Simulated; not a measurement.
Reactions of `C[CH](F)[SnH2][F]`.

Program: an electronic-structure code. Geometries: PBE0-D4/def2-TZVP. ΔE: electronic, gas phase. CCSD(T)/CBS is the MP2 limit (def2-TZVPP, def2-QZVPP) plus CCSD(T) − MP2 in def2-TZVPP, frozen cores. This one scheme is used for every species. Functionals use def2-TZVPP. B3LYP here is the variant with VWN-RPA as its local correlation; programs differ in this. Elements past krypton have def2 core potentials. For I, Sn outer-core shells are correlated without core-valence functions, which leaves a few kJ/mol of doubt a bond. One conformer a species, not always the lowest.

| reaction | PBE0-D4 (kJ/mol) | B2PLYP (kJ/mol) | r2SCAN-D4 (kJ/mol) | B3LYP-D4 (kJ/mol) | CCSD(T)/CBS(def2) (kJ/mol) |
| --- | --- | --- | --- | --- | --- |
| `C[CH](F)[SnH2][F]` + HI → `CC(F)I` + `[F][SnH3]` | 7 | 7 | 6 | 8 | 10 |
| `C[CH](F)[SnH2][F]` + CH₃OH → `C[O][SnH2][F]` + `CCF` | -55 | -67 | -62 | -61 | -62 |
| `C[CH](F)[SnH2][F]` + `FCS[SiH3]` → `F[CH2][SnH2][F]` + `CC(F)S[SiH3]` | -1 | -1 | 0 | -1 | -1 |
| `C[CH](F)[SnH2][F]` + `CNC(C)=O` → `CC(=O)N(C)C` + `F[CH2][SnH2][F]` | 43 | 43 | 46 | 42 | 44 |
| `C[CH](F)[SnH2][F]` + H–F → `[F][SnH2][F]` + `CCF` | -91 | -104 | -101 | -99 | -91 |
| `C[CH](F)[SnH2][F]` + `C[SiH2]C(F)F` → `C[SiH2][SnH2][F]` + `CC(F)C(F)F` | -86 | -78 | -82 | -76 | -80 |
| `C[CH](F)[SnH2][F]` + `FCF` → `CC(F)C(F)F` + `[F][SnH3]` | -22 | -20 | -24 | -17 | -17 |
| `C[CH](F)[SnH2][F]` + `N[Si](O)(F)Cl` → `CN[Si](O)(F)Cl` + `F[CH2][SnH2][F]` | 53 | 52 | 57 | 50 | 56 |
| `C[CH](F)[SnH2][F]` + `C=CCCCl` → `C=C[CH2][SnH2][F]` + `CC(F)CCl` | -37 | -38 | -38 | -35 | -39 |
| `C[CH](F)[SnH2][F]` + `FC(F)C(F)(F)F` → `[F][SnH2][C](F)(F)F` + `CC(F)C(F)F` | -7 | -9 | -8 | -10 | -5 |

Largest T1 diagnostic: 0.014, for `[F][SnH2][F]`.

Wall-clock times of runs on species here (2 to 15 atoms): PBE0-D4/def2-TZVPP single point (25 runs), 0.15 to 11 s each on 2 to 4 threads, plus one NVIDIA H100 GPU for one of the runs; CCSD(T)/def2-TZVPP single point (25 runs), 0.25 s to 7 min each on 2 to 4 threads, plus one NVIDIA H100 GPU for 2 of the runs. They ran on various AMD EPYC, Arm Neoverse and Intel Xeon processors (where recorded). Some hosts and some GPUs were shared, and the program was a development build.
